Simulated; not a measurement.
Consider the formal exchange of groups at a C–C bond: `ClCC(Cl)Cl` + `[ZnH2]` → `Cl[CH2][ZnH]` + `ClCCl`.

Calculated with an electronic-structure code (gas phase, PBE0-D4/def2-TZVP geometries, no zero-point term in ΔE). CCSD(T)/CBS adds triple-zeta CCSD(T) − MP2 to the extrapolated MP2 energy (def2 sets, frozen cores). This one scheme is used for every species. DFT in def2-TZVPP. Scalar relativity is left out up to krypton. Each species was taken in one conformer, which may not be the lowest.

```
 level  ΔE (kJ/mol)
B2PLYP        -15.4
   PBE        -17.8
```

(1) What does CCSD(T)/CBS give? (Estimate.)

Largest T1 diagnostic among the species: 0.016.

## Answers

(1) The calculation gave: -12.4 kJ/mol. The listed levels differ from it by -3.0, -5.4 kJ/mol.

At CCSD(T), def2-SVP lies +16.9 kJ/mol from the extrapolated value and def2-TZVPP +3.9 kJ/mol. Leaving LDA and LC-ωPBE aside and taking each functional with its dispersion term where it has one, the values, not all of them listed here, spread over 16.1 kJ/mol, from B2PLYP to B97M-V. LDA lies +16.3 kJ/mol from PBE without D4. The D4 term adds +9.2 kJ/mol with B3LYP and +5.1 kJ/mol with PBE0; it sums over pairs of atoms, weighted by their polarisabilities, and B3LYP, whose exchange is more repulsive, gets the larger term.

B3LYP here is the variant with VWN-RPA as its local correlation; programs differ in this.

Wall-clock times of runs on species here (3 to 8 atoms): LC-wPBE/def2-TZVPP single point (4 runs), 1.4 to 3.3 s each on 2 to 4 threads; CCSD(T)/def2-TZVPP single point (2 runs), 3.8 s to 2 min each on 4 threads. They ran on various Arm Neoverse processors (where recorded). Some hosts were shared, so the times are rough. The program was a development build.
